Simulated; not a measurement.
Sr3+, 35 electrons, occupied as [Ar] 3d10 4s2 4p4 4f1 (not the ground configuration). Calculated with a radial shooting solver on a logarithmic mesh with Libxc functionals: non-relativistic Kohn-Sham, exchange-only B88, spin-polarised, spherical densities, point nucleus; open shells are filled with parallel spins first (spin-orbit coupling, left out, can overturn this in heavy ions); relativity is left out, which matters for an element this heavy.

Normalised radial functions P(r) = r R(r), r in bohr:

r	4s up	4p up	4p down
0.004897	0.0949	0.0049	0.0050
0.007543	0.1312	0.0111	0.0112
0.01171	0.1707	0.0248	0.0249
0.01804	0.1968	0.0522	0.0524
0.02801	0.1789	0.1039	0.1042
0.04349	0.0735	0.1852	0.1858
0.067	-0.1266	0.2737	0.2746
0.104	-0.3193	0.2904	0.2912
0.1602	-0.2435	0.1068	0.1069
0.2488	0.2149	-0.2775	-0.2788
0.3832	0.5316	-0.4767	-0.4775
0.595	0.0353	-0.0573	-0.0538
0.9239	-0.8253	0.6936	0.6975
1.423	-0.9269	0.9206	0.9157
2.21	-0.3649	0.4710	0.4738
3.404	-0.0468	0.0902	0.0929
5.285	-0.0012	0.0042	0.0044
8.141	0.0000	0.0000	0.0000
12.64	0.0000	0.0000	0.0000

4s up: eigenvalue -74.343 eV, 3 radial nodes at r = 0.0520, 0.208, 0.606 bohr, <r> = 1.33 bohr, 90 % of the charge inside 1.92 bohr. 4p up: eigenvalue -56.531 eV, 2 radial nodes at r = 0.184, 0.616 bohr, <r> = 1.46 bohr, 90 % of the charge inside 2.15 bohr. 4p down: eigenvalue -53.549 eV, 2 radial nodes at r = 0.183, 0.615 bohr, <r> = 1.46 bohr, 90 % of the charge inside 2.16 bohr.

Timing: the calculation behind this took 0.16 s of wall time on one thread (processor not recorded).
